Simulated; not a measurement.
# Nudged elastic band run: C₂H₅FSSi

Input file:

```yaml
crystal:
  periodic: [false, false, false]
  atoms:
    - { symbol: F, position_ang: [-1.91092, -0.08311, 0.015146] }
    - { symbol: C, position_ang: [-0.532676, 0.09326, -0.233058] }
    - { symbol: Si, position_ang: [0.507993, -1.289554, 0.586981] }
    - { symbol: C, position_ang: [-0.117853, 1.498841, -0.379089] }
    - { symbol: S, position_ang: [-0.120402, 0.557023, -2.033713] }
    - { symbol: H, position_ang: [0.170378, -1.344404, 2.049103] }
    - { symbol: H, position_ang: [1.954516, -0.943551, 0.400101] }
    - { symbol: H, position_ang: [0.169572, -2.590721, -0.069269] }
    - { symbol: H, position_ang: [-0.90068, 2.245991, -0.302325] }
    - { symbol: H, position_ang: [0.863172, 1.805023, -0.031076] }
basis:
  gaussian: { orbitals: "6-31G" }
hamiltonian:
  xc: pbe0
neb:
  order_check: false
  images: 8
  f_tol: 0.03
  max_iterations: 43
  climbing: false
  final_atoms:
    - { symbol: F, position_ang: [-1.9442045, 0.05785303, 0.98404475] }
    - { symbol: C, position_ang: [-0.74135307, 0.08723649, 0.2655974] }
    - { symbol: Si, position_ang: [0.38974348, -1.41240489, 0.6406035] }
    - { symbol: C, position_ang: [-0.55829262, 1.12074906, -0.55710071] }
    - { symbol: S, position_ang: [0.87161336, 1.18696921, -1.68000015] }
    - { symbol: H, position_ang: [-0.06420129, -1.9649027, 1.95730479] }
    - { symbol: H, position_ang: [1.81801054, -0.97000949, 0.71890002] }
    - { symbol: H, position_ang: [0.23777547, -2.45845402, -0.42474108] }
    - { symbol: H, position_ang: [-1.30028874, 1.90628535, -0.64885352] }
    - { symbol: H, position_ang: [1.37429736, 2.39547595, -1.252954] }
  initial_path:
    images:
      - { positions_ang: [[-1.91092, -0.08311, 0.015146], [-0.532676, 0.09326, -0.233058], [0.507993, -1.289554, 0.586981], [-0.117853, 1.498841, -0.379089], [-0.120402, 0.557023, -2.033713], [0.170378, -1.344404, 2.049103], [1.954516, -0.943551, 0.400101], [0.169572, -2.590721, -0.069269], [-0.90068, 2.245991, -0.302325], [0.863172, 1.805023, -0.031076]] }
      - { positions_ang: [[-1.92138774, -0.11198823, -0.02450415], [-0.55584492, 0.08341541, -0.22632866], [0.48281023, -1.28466895, 0.58669085], [-0.12257395, 1.49897201, -0.31284301], [-0.09771397, 0.60348654, -1.95194295], [0.14038794, -1.36539093, 2.04417045], [1.94022367, -0.9296797, 0.44797306], [0.20661068, -2.58462936, -0.0723924], [-0.92151263, 2.24571906, -0.22715531], [0.9321007, 1.79356215, -0.26086687]] }
      - { positions_ang: [[-1.93185548, -0.14086645, -0.06415431], [-0.57901384, 0.07357083, -0.21959932], [0.45762745, -1.2797839, 0.5864007], [-0.12729491, 1.49910302, -0.24659702], [-0.07502594, 0.64995007, -1.8701729], [0.11039788, -1.38637787, 2.03923791], [1.92593134, -0.91580839, 0.49584511], [0.24364937, -2.57853773, -0.0755158], [-0.94234527, 2.24544712, -0.15198562], [1.0010294, 1.78210131, -0.49065774]] }
      - { positions_ang: [[-1.94232323, -0.16974468, -0.10380446], [-0.60218276, 0.06372624, -0.21286998], [0.43244468, -1.27489886, 0.58611055], [-0.13201586, 1.49923402, -0.18035104], [-0.05233791, 0.69641361, -1.78840285], [0.08040782, -1.4073648, 2.03430536], [1.911639, -0.90193709, 0.54371717], [0.28068805, -2.57244609, -0.0786392], [-0.9631779, 2.24517518, -0.07681593], [1.0699581, 1.77064046, -0.72044861]] }
      - { positions_ang: [[-1.95279097, -0.1986229, -0.14345461], [-0.62535168, 0.05388166, -0.20614064], [0.40726191, -1.27001381, 0.5858204], [-0.13673681, 1.49936503, -0.11410505], [-0.02964988, 0.74287715, -1.7066328], [0.05041776, -1.42835174, 2.02937281], [1.89734667, -0.88806578, 0.59158922], [0.31772673, -2.56635446, -0.08176261], [-0.98401053, 2.24490324, -0.00164624], [1.1388868, 1.75917962, -0.95023948]] }
      - { positions_ang: [[-1.95648924, -0.18296034, -0.0357992], [-0.64853802, 0.05321238, -0.15073449], [0.39412307, -1.28366391, 0.59177845], [-0.18567455, 1.45735482, -0.13388413], [0.08057405, 0.81287117, -1.66733137], [0.02435339, -1.49729604, 2.01917301], [1.8821794, -0.89100561, 0.62701133], [0.32530489, -2.55165813, -0.1212595], [-1.0284115, 2.20715817, -0.04014941], [1.19567851, 1.8247855, -1.0860037]] }
      - { positions_ang: [[-1.95341806, -0.122757, 0.21916179], [-0.67174178, 0.06171841, -0.04665152], [0.39302817, -1.31584915, 0.60398471], [-0.27882907, 1.37320338, -0.23968827], [0.27833388, 0.90639568, -1.67049856], [0.00221472, -1.6141977, 2.00370595], [1.86613718, -0.91075658, 0.64998351], [0.30342254, -2.5283571, -0.1971299], [-1.09638081, 2.13193996, -0.19232544], [1.24033323, 1.96745811, -1.12774127]] }
      - { positions_ang: [[-1.95034687, -0.06255366, 0.47412278], [-0.69494555, 0.07022443, 0.05743145], [0.39193328, -1.3480344, 0.61619098], [-0.37198358, 1.28905194, -0.34549242], [0.4760937, 0.99992019, -1.67366576], [-0.01992395, -1.73109937, 1.9882389], [1.85009497, -0.93050755, 0.67295568], [0.28154018, -2.50505607, -0.27300029], [-1.16435012, 2.05672176, -0.34450146], [1.28498794, 2.11013072, -1.16947885]] }
      - { positions_ang: [[-1.94727569, -0.00235031, 0.72908376], [-0.71814931, 0.07873046, 0.16151442], [0.39083838, -1.38021964, 0.62839724], [-0.4651381, 1.2049005, -0.45129656], [0.67385353, 1.0934447, -1.67683296], [-0.04206262, -1.84800104, 1.97277184], [1.83405275, -0.95025852, 0.69592785], [0.25965783, -2.48175504, -0.34887068], [-1.23231943, 1.98150355, -0.49667749], [1.32964265, 2.25280334, -1.21121642]] }
      - { positions_ang: [[-1.9442045, 0.05785303, 0.98404475], [-0.74135307, 0.08723649, 0.2655974], [0.38974348, -1.41240489, 0.6406035], [-0.55829262, 1.12074906, -0.55710071], [0.87161336, 1.18696921, -1.68000015], [-0.06420129, -1.9649027, 1.95730479], [1.81801054, -0.97000949, 0.71890002], [0.23777547, -2.45845402, -0.42474108], [-1.30028874, 1.90628535, -0.64885352], [1.37429736, 2.39547595, -1.252954]] }
```

Run as:

```bash
$ dft run input.yaml --threads 1 --pin off --max-ram 2048MiB --backend cpu --events-out ev --progress --plain --runs-dir out
```

Output, in part (warnings, iteration lines, the closing report on the highest movable image, with atoms numbered from 0):

```
NEB end point (image 0): max|allowed force component| = 1.264e-2 eV/Å (the criterion of neb.relax_end_points is 1.000e-2)
NEB end point (image 9): max|allowed force component| = 9.168e-3 eV/Å (the criterion of neb.relax_end_points is 1.000e-2)
NEB iter   1: max|band force component| = 1.195e1 eV/Å  barrier→ = 6.9632 eV  barrier← = 6.7079 eV  Δτ_max = 0.1972 Å  (267 SCF iters)
NEB iter   2: max|band force component| = 5.981e0 eV/Å  barrier→ = 4.9636 eV  barrier← = 4.7083 eV  Δτ_max = 0.2000 Å  (240 SCF iters)
NEB iter   3: max|band force component| = 4.986e0 eV/Å  barrier→ = 4.1147 eV  barrier← = 3.8594 eV  Δτ_max = 0.1961 Å  (222 SCF iters)
NEB iter   4: max|band force component| = 4.183e0 eV/Å  barrier→ = 4.1590 eV  barrier← = 3.9037 eV  Δτ_max = 0.1779 Å  (227 SCF iters)
NEB iter   5: max|band force component| = 1.282e0 eV/Å  barrier→ = 3.7303 eV  barrier← = 3.4750 eV  Δτ_max = 0.1550 Å  (220 SCF iters)
NEB iter   6: max|band force component| = 7.693e-1 eV/Å  barrier→ = 3.6843 eV  barrier← = 3.4289 eV  Δτ_max = 0.1033 Å  (229 SCF iters)
NEB iter   7: max|band force component| = 4.443e-1 eV/Å  barrier→ = 3.6711 eV  barrier← = 3.4158 eV  Δτ_max = 0.0853 Å  (216 SCF iters)
NEB iter   8: max|band force component| = 4.494e-1 eV/Å  barrier→ = 3.6727 eV  barrier← = 3.4174 eV  Δτ_max = 0.0425 Å  (220 SCF iters)
NEB iter   9: max|band force component| = 3.206e-1 eV/Å  barrier→ = 3.6577 eV  barrier← = 3.4023 eV  Δτ_max = 0.0425 Å  (217 SCF iters)
NEB iter  10: max|band force component| = 2.976e-1 eV/Å  barrier→ = 3.6529 eV  barrier← = 3.3976 eV  Δτ_max = 0.0849 Å  (214 SCF iters)
NEB iter  11: max|band force component| = 2.298e-1 eV/Å  barrier→ = 3.6435 eV  barrier← = 3.3881 eV  Δτ_max = 0.0847 Å  (211 SCF iters)
NEB iter  12: max|band force component| = 2.917e-1 eV/Å  barrier→ = 3.6444 eV  barrier← = 3.3891 eV  Δτ_max = 0.0425 Å  (216 SCF iters)
NEB iter  13: max|band force component| = 3.497e-1 eV/Å  barrier→ = 3.6200 eV  barrier← = 3.3647 eV  Δτ_max = 0.0425 Å  (217 SCF iters)
NEB iter  14: max|band force component| = 4.609e-1 eV/Å  barrier→ = 3.5854 eV  barrier← = 3.3300 eV  Δτ_max = 0.0847 Å  (217 SCF iters)
NEB iter  15: max|band force component| = 8.825e-1 eV/Å  barrier→ = 3.4536 eV  barrier← = 3.1983 eV  Δτ_max = 0.1683 Å  (224 SCF iters)
NEB iter  16: max|band force component| = 1.349e0 eV/Å  barrier→ = 3.0015 eV  barrier← = 2.7462 eV  Δτ_max = 0.1718 Å  (238 SCF iters)
NEB iter  17: max|band force component| = 1.386e0 eV/Å  barrier→ = 2.5701 eV  barrier← = 2.3148 eV  Δτ_max = 0.1776 Å  (242 SCF iters)
NEB iter  18: max|band force component| = 1.226e0 eV/Å  barrier→ = 2.2682 eV  barrier← = 2.0129 eV  Δτ_max = 0.1738 Å  (234 SCF iters)
NEB iter  19: max|band force component| = 1.414e0 eV/Å  barrier→ = 2.1863 eV  barrier← = 1.9310 eV  Δτ_max = 0.0878 Å  (233 SCF iters)
NEB iter  20: max|band force component| = 8.140e-1 eV/Å  barrier→ = 2.1072 eV  barrier← = 1.8518 eV  Δτ_max = 0.0853 Å  (233 SCF iters)
NEB iter  21: max|band force component| = 9.122e-1 eV/Å  barrier→ = 2.0580 eV  barrier← = 1.8027 eV  Δτ_max = 0.0427 Å  (229 SCF iters)
NEB iter  22: max|band force component| = 5.120e-1 eV/Å  barrier→ = 2.0274 eV  barrier← = 1.7720 eV  Δτ_max = 0.0851 Å  (221 SCF iters)
NEB iter  23: max|band force component| = 5.185e-1 eV/Å  barrier→ = 2.0140 eV  barrier← = 1.7586 eV  Δτ_max = 0.0852 Å  (227 SCF iters)
NEB iter  24: max|band force component| = 4.287e-1 eV/Å  barrier→ = 1.9866 eV  barrier← = 1.7313 eV  Δτ_max = 0.0853 Å  (226 SCF iters)
NEB iter  25: max|band force component| = 8.075e-1 eV/Å  barrier→ = 2.0157 eV  barrier← = 1.7604 eV  Δτ_max = 0.0419 Å  (229 SCF iters)
NEB iter  26: max|band force component| = 2.588e-1 eV/Å  barrier→ = 1.9914 eV  barrier← = 1.7361 eV  Δτ_max = 0.0663 Å  (212 SCF iters)
NEB iter  27: max|band force component| = 2.688e-1 eV/Å  barrier→ = 1.9953 eV  barrier← = 1.7399 eV  Δτ_max = 0.0332 Å  (233 SCF iters)
NEB iter  28: max|band force component| = 3.287e-1 eV/Å  barrier→ = 1.9894 eV  barrier← = 1.7341 eV  Δτ_max = 0.0166 Å  (221 SCF iters)
NEB iter  29: max|band force component| = 1.526e-1 eV/Å  barrier→ = 1.9857 eV  barrier← = 1.7304 eV  Δτ_max = 0.0332 Å  (217 SCF iters)
NEB iter  30: max|band force component| = 6.658e-2 eV/Å  barrier→ = 1.9830 eV  barrier← = 1.7277 eV  Δτ_max = 0.0407 Å  (226 SCF iters)
NEB iter  31: max|band force component| = 8.472e-2 eV/Å  barrier→ = 1.9815 eV  barrier← = 1.7262 eV  Δτ_max = 0.0204 Å  (215 SCF iters)
NEB iter  32: max|band force component| = 4.370e-2 eV/Å  barrier→ = 1.9812 eV  barrier← = 1.7258 eV  Δτ_max = 0.0204 Å  (219 SCF iters)
NEB iter  33: max|band force component| = 3.383e-2 eV/Å  barrier→ = 1.9811 eV  barrier← = 1.7258 eV  Δτ_max = 0.0204 Å  (225 SCF iters)
NEB iter  34: max|band force component| = 3.407e-2 eV/Å  barrier→ = 1.9812 eV  barrier← = 1.7259 eV  Δτ_max = 0.0043 Å  (215 SCF iters)
NEB iter  35: max|band force component| = 2.557e-2 eV/Å  barrier→ = 1.9811 eV  barrier← = 1.7258 eV  Δτ_max = 0.0000 Å  (406 SCF iters)
Total energy: -23566.11913392 eV, -866.0389044822 hartree
Atom 0 at    -1.800073     0.287611     1.021054 Å, force     0.004988    -0.002987     0.000389 eV/Å
Atom 1 at    -0.637737     0.210352     0.287772 Å, force    -0.009730     0.004421     0.001009 eV/Å
Atom 2 at     0.476766    -1.320056     0.586703 Å, force     0.004951    -0.001676     0.001157 eV/Å
Atom 3 at    -0.397189     1.220332    -0.628224 Å, force     0.012907     0.003060    -0.010157 eV/Å
Atom 4 at     0.788981     0.923113    -2.099121 Å, force    -0.006661     0.007110     0.013093 eV/Å
Atom 5 at     0.024983    -1.926046     1.880565 Å, force     0.000347    -0.000593     0.001534 eV/Å
Atom 6 at     1.897261    -0.853124     0.659035 Å, force    -0.002977    -0.000830    -0.001848 eV/Å
Atom 7 at     0.280963    -2.271798    -0.552890 Å, force    -0.001296     0.000228     0.001206 eV/Å
Atom 8 at    -1.173064     1.967975    -0.772140 Å, force    -0.001187    -0.001920    -0.003022 eV/Å
Atom 9 at     0.622211     1.710439    -0.379953 Å, force    -0.001343    -0.006812    -0.003361 eV/Å
Dipole moment:    -0.109540    -0.116348     0.582782 e Å
```

The run converged. No image climbed, so the highest image needn't sit at the top of the path. The orbitals stay closed-shell, which can raise the energy where a bond breaks towards radicals; this wasn't checked here. Limits of this set-up: no polarisation functions.

Final band (atoms are numbered from 1 in the order of the input):

```
image  path coordinate (Å)  energy (eV)  C2–S5 (Å)  C4–H10 (Å)  S5–H10 (Å)
    0                 0.00         0.00       1.90        1.09        2.56
    1                 0.51         0.03       1.91        1.08        2.56
    2                 1.02         0.25       2.00        1.08        2.56
    3                 1.53         0.97       2.33        1.08        2.46
    4                 2.03         1.85       2.69        1.09        2.28
    5                 2.54         1.98       2.87        1.16        1.90
    6                 3.05         1.52       2.79        1.62        1.46
    7                 3.56         0.49       2.74        2.14        1.37
    8                 4.07         0.27       2.75        2.41        1.38
    9                 4.58         0.26       2.76        2.42        1.38
```

Time of the run: 16 min on 1 CPU thread of a shared host.
